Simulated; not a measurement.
## Which method gave which barrier?

Saddle point of CH7AlClN, singlet (CH₅AlClN ([CH3][Al]([NH2])[Cl]) + H₂ → CH₄AlCl ([CH3][AlH][Cl]) + NH₃ (still joined by a long Al–N bond); bonds formed: Al1–H6, N2–H5; bonds broken: H5–H6; bonds weakened to dative contacts: Al1–N2), PBE0-D4/def2-TZVP structure:

Al1  (-0.350, 0.318, 0.343)
N2  (1.496, 0.186, 0.706)
C3  (-1.007, -0.220, -1.398)
Cl4  (-1.233, 1.885, 1.455)
H5  (0.678, -0.770, 1.323)
H6  (-0.267, -1.098, 1.460)
H7  (2.170, -0.148, 0.031)
H8  (1.943, 0.820, 1.355)
H9  (-2.075, -0.453, -1.368)
H10  (-0.871, 0.583, -2.130)
H11  (-0.485, -1.104, -1.775)
(Å)

Computed with an electronic-structure code (basis: def2-TZVPP, with def2-QZVPP for the basis limit); correlated methods freeze the cores. B3LYP uses VWN-RPA correlation. Extrapolation: Hartree–Fock as exp(−7.88 √X), correlation as X^−2.97. Four methods, as single points on the PBE0-D4 structures, gave these electronic barriers from the start structure: 9.56, 20.81, 23.08, 30.27 kcal/mol.

(1) The methods were, in alphabetical order, B3LYP-D4, BHLYP-D4, HF, SPW92. Which gave which? (A judgement: the text doesn't fix the answer.)

The T1 diagnostic stays at or below 0.010.

Results:

(1) The calculation gives: SPW92 9.56; B3LYP-D4 20.81; BHLYP-D4 23.08; HF 30.27 kcal/mol. For comparison, CCSD(T) at an estimated basis limit (MP2 extrapolated from triple and quadruple zeta, plus CCSD(T) − MP2 in triple zeta) gives 22.37 kcal/mol.

Labels in which every atom is bracketed show which atoms are joined, not bond orders.

For scale, one of the runs: CCSD(T)/def2-TZVPP, 244 basis functions, launched by `dft run in.yaml --threads 4 --pin off --events-out ev --progress --plain --max-ram 9574MiB`. The run took 100 s on 4 CPU threads of an Arm Neoverse V1 (shared host), with 4.6 GiB of host memory at its peak.
